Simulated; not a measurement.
The numbers below are computed, except where a source is named.
Species: Lr19+. Configuration: [Hg] 5f4. Code: a radial shooting solver on a logarithmic mesh with Libxc functionals. Model: Dirac Kohn-Sham, PBE, spin-unpolarised, spherical densities, finite nucleus; open shells fill j = l - 1/2 first; Fermi nuclear charge, rms radius 5.95 fm (estimated from 0.836 A^(1/3) + 0.57 fm).

Normalised radial functions P(r) = r R(r) (large component), r in bohr:

```
   r/bohr * 5d3/2 (the largest magnitude, 1.45, reaches the edge; | marks zero)
0.0008493                             *
 0.001124                             *
 0.001487                             *
 0.001952                             *
 0.002582                             *
 0.003389                             *
 0.004485                             *
 0.005934                             *
 0.007788                             *
  0.01031                             |*
  0.01363                             |*
   0.0179                             | *
  0.02368                             |  *
  0.03133                             |    *
  0.04113                             |       *
  0.05441                             |         *
  0.07142                             |           *
   0.0945                             |        *
    0.125                             | *
   0.1641                    *        |
   0.2172             *               |
   0.2873                  *          |
   0.3771                             |     *
    0.499                             |                      *
   0.6603                             |                          *
   0.8667                             |                 *
    1.147                             |      *
    1.505                             | *
    1.991                             *
    2.635                             *
```

5d3/2: eigenvalue -566.87 eV, 2 radial nodes at r = 0.131, 0.348 bohr, <r> = 0.651 bohr, 90 % of the charge inside 0.931 bohr.

Timing: the run behind this took 0.19 s on one thread (processor not recorded).
